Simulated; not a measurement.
Sc V, configuration [Ne] 3s2 3p5 (the NIST ground configuration). Method: scalar-relativistic Kohn-Sham, Wu-Cohen GGA, spin-polarised, spherical densities, finite nucleus; open shells are filled with parallel spins first; Fermi nuclear charge, rms radius 3.5459 fm; computed with a radial shooting solver on a logarithmic mesh with Libxc functionals.

Local quantities along the radius. ELF = 1/(1 + alpha^2) is the electron localisation function; alpha = (tau - tau_W)/tau_unif compares the Pauli kinetic energy density with that of the uniform gas (summed over spins). tau is taken from the large components.

```
   r/bohr * ELF (the largest magnitude, 1, reaches the edge; | marks zero)
 0.002384 |                                                      *
 0.003006 |                                                      *
 0.003791 |                                                      *
 0.004781 |                                                      *
 0.006029 |                                                      *
 0.007665 |                                                      *
 0.009666 |                                                      *
  0.01219 |                                                      *
  0.01537 |                                                      *
  0.01939 |                                                      *
  0.02445 |                                                      *
  0.03083 |                                                      *
  0.03889 |                                                     *
  0.04904 |                                                    *
  0.06234 |                                               *
  0.07862 |                                  *
  0.09915 |                 *
    0.125 |              *
   0.1577 |                       *
   0.1989 |                                     *
   0.2508 |                                             *
   0.3163 |                                             *
   0.3989 |                                   *
   0.5071 |         *
   0.6395 |        *
   0.8064 |                                   *
    1.017 |                                               *
    1.283 |                                               *
    1.617 |                                       *
     2.04 |                  *
    2.572 |  *
    3.244 *
```

On this mesh the ELF has minima near r = 0.13, 0.57 bohr, which separate the shells, and maxima near 0.28 (0.85), 1.1 (0.88).

Time and hardware: the calculation behind this took 0.16 s on one thread (processor not recorded).
